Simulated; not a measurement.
Q: Species: Ac LXIX. Configuration: [Ar] 3d3. All-electron calculation, non-relativistic Kohn-Sham, SCAN, spin-polarised, spherical densities, point nucleus; open shells are filled with parallel spins first (spin-orbit coupling, left out, can overturn this in heavy ions); meta-GGA in the generalised Kohn-Sham scheme; relativity is left out, which matters for an element this heavy. Program: a radial shooting solver on a logarithmic mesh with Libxc functionals. Some entries of the table are withheld. Estimate them.

orbital  occ.  eigenvalue (eV)  <1/r> (bohr^-1)
1s up       1        -99027.81            88.45
1s down     1        -99026.71            88.45
2s up       1        -21216.28            21.11
2s down     1        -21184.30            21.14
2p up       3        -20707.07              (1)
2p down     3        -20684.22              (2)
3s up       1        -8459.728            8.797
3s down     1        -8435.517            8.770
3p up       3        -8245.194            8.744
3p down     3        -8216.811            8.714
3d up       3        -7894.476              (3)

A: 
(1) 2p up <1/r> (bohr^-1): 21.10
(2) 2p down <1/r> (bohr^-1): 21.12
(3) 3d up <1/r> (bohr^-1): 8.645

The calculation behind this took 0.16 s of wall time on one thread (processor not recorded).
